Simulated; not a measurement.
Reactions of CH6NO2V (`[CH3][V]([NH2])(=[O])[OH]`).

Program: an electronic-structure code. Geometries: PBE0-D4/def2-TZVP. ΔE: electronic, gas phase. CBS: MP2 limit from def2 TZ/QZ plus the TZ coupled-cluster correction, frozen cores. This one scheme is used for every species. For Sc, V outer-core shells are correlated without core-valence functions, which leaves a few kJ/mol of doubt a bond. Scalar relativity is left out up to krypton. One conformer a species, not always the lowest.

Q: Order these by ΔE at CCSD(T)/CBS, lowest first. (Best estimate.)
A. `[CH3][V]([NH2])(=[O])[OH]` + HCl → `[NH2][V](=[O])([OH])[Cl]` + CH₄
B. `[CH3][V]([NH2])(=[O])[OH]` + `[CH3][Sc]([OH])[OH]` → `[CH3][V](=[O])([OH])[OH]` + `[CH3][Sc]([NH2])[OH]`
C. `[CH3][V]([NH2])(=[O])[OH]` + HCl → `[CH3][V](=[O])([OH])[Cl]` + NH₃
D. `[CH3][V]([NH2])(=[O])[OH]` + NH₃ → `[NH2][V]([NH2])(=[O])[OH]` + CH₄
E. `[CH3][V]([NH2])(=[O])[OH]` + H–F → `[CH3][V]([NH2])(=[O])[F]` + H₂O
F. `[CH3][V]([NH2])(=[O])[OH]` + H₂O → `[CH3][V](=[O])([OH])[OH]` + NH₃
G. `[CH3][V]([NH2])(=[O])[OH]` + `[CH3][AlH][O]C[SiH3]` → `[CH3][V]([CH3])(=[O])[OH]` + `[NH2][AlH][O]C[SiH3]`
H. `[CH3][V]([NH2])(=[O])[OH]` + CH₄ → `[CH3][V]([CH3])(=[O])[OH]` + NH₃

A: A (-138.2 kJ/mol), D (-72.0 kJ/mol), C (-47.2 kJ/mol), E (-27.9 kJ/mol), F (-6.8 kJ/mol), G (+32.1 kJ/mol), B (+66.3 kJ/mol), H (+127.2 kJ/mol).

Largest T1 diagnostic: 0.033, for `[NH2][V](=[O])([OH])[Cl]`, so its coupled-cluster energy is less sure.

Wall-clock times of runs on species here (2 to 14 atoms): PBE0-D4/def2-TZVP relaxation (16 runs), 0.65 to 57 s each; PBE0-D4/def2-TZVP vibrational analysis (15 runs), 0.8 s to 3.5 min each. They ran on 2 to 4 threads of various AMD EPYC, Arm Neoverse and Intel Xeon processors (where recorded). Some hosts were shared, so the times are rough. The program was a development build.
